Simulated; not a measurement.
Z-matrix (Å, degrees):
```
In
H 1 1.7305
H 1 1.7305 2 119.99
H 1 1.7305 2 120.00 3 179.99
```
Charge +1, spin multiplicity 2.

Method: frozen-core CCSD(T)/def2-TZVPP // B3LYP-D3(BJ)/def2-TZVP. The geometry is that of the parent before the electron was removed.

| Item | Value |
|---|---|
| HF energy | -190.54903 Ha |
| MP2 correlation energy | -0.27634 Ha |

### Question
Estimate the CCSD correlation energy, the (T) correction, the total energy and the T1 diagnostic.

### Answer

```json
{
  "CCSD correlation energy": "-0.29039 Ha",
  "(T) correction": "-0.00755 Ha",
  "CCSD(T) total energy": "-190.84698 Ha",
  "T1 diagnostic": "0.024"
}
```
